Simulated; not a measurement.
# A rate constant, worked out

An elementary step of TiNH$_{3}$OF$_{2}$, closed shell (TiNH₃OF₂ ([NH2][Ti]([OH])([F])[F]) → TiOF₂ ([O][Ti]([F])[F]) + NH₃ (still joined by a long Ti–N bond); Ti–N, O–H broken or loosened, N–H formed or tightened). The start structure is the reactant molecule, and the electronic barrier above it is 1.230 eV by CCSD(T) at an estimated basis limit (MP2 extrapolated from triple and quadruple zeta, plus CCSD(T) − MP2 in triple zeta). Basis: def2-TZVPP and def2-QZVPP; cores frozen in the correlated methods. Extrapolation: Hartree–Fock as exp(−7.88 √X), correlation as X^−2.97. Harmonic wavenumbers at PBE0-D4/def2-TZVP, in cm⁻¹:

Start: 133, 177, 196, 210, 224, 247, 280, 393, 487, 523, 699, 753, 790, 794, 1519, 3561, 3666, 3936.

Saddle: 1588i, 80, 160, 209, 221, 259, 431, 591, 603, 653, 716, 792, 988, 1316, 1533, 1887, 3559, 3660.

(1) Work out the transition-state-theory rate constant at 900 K from these numbers alone (harmonic vibrations; rotation, path degeneracy and anharmonicity left out), and the Wigner tunnelling factor. Use 1 cm⁻¹ = 1.2398 × 10⁻⁴ eV and k_B = 8.617 × 10⁻⁵ eV/K.

No T1 diagnostic of these runs exceeds 0.025.

Results:

(1) Zero-point energies, half the sums: start 18588/2 cm⁻¹ = 1.1523 eV; saddle, real modes only, 17658/2 cm⁻¹ = 1.0947 eV.
Barrier with zero-point energy: 1.230 + 1.0947 − 1.1523 = 1.1724 eV.
k_BT = 0.07756 eV, so the barrier is 15.12 k_BT.
Vibrational partition functions from the zero-point level, ln q = −Σ ln(1 − exp(−hν/k_BT)): start 12.422, saddle 10.486.
k = (k_BT/h) exp(ln q‡ − ln q) exp(−E0/k_BT), with log₁₀(k_BT/h in s⁻¹) = 13.27: log₁₀ k = 13.27 + (-1.936 − 15.12)/2.3026 = 5.86, so k ≈ 7 × 10^(5) s⁻¹.
Wigner factor: 1 + (hν‡/k_BT)²/24 = 1 + (2.54)²/24 = 1.27. A change of 1 kcal/mol (0.043 eV) in the barrier would change k by a factor of 1.7 at this temperature.

Labels in which every atom is bracketed show which atoms are joined, not bond orders.

For scale, one of the runs: CCSD(T)/def2-TZVPP, 230 basis functions, launched by `dft run in.yaml --threads 8 --pin off --events-out ev --progress --plain --max-ram 19148MiB`. Hardware: 8 CPU threads of an AMD EPYC 9R45, shared host. Wall time 38 s; peak host memory 4.7 GiB.
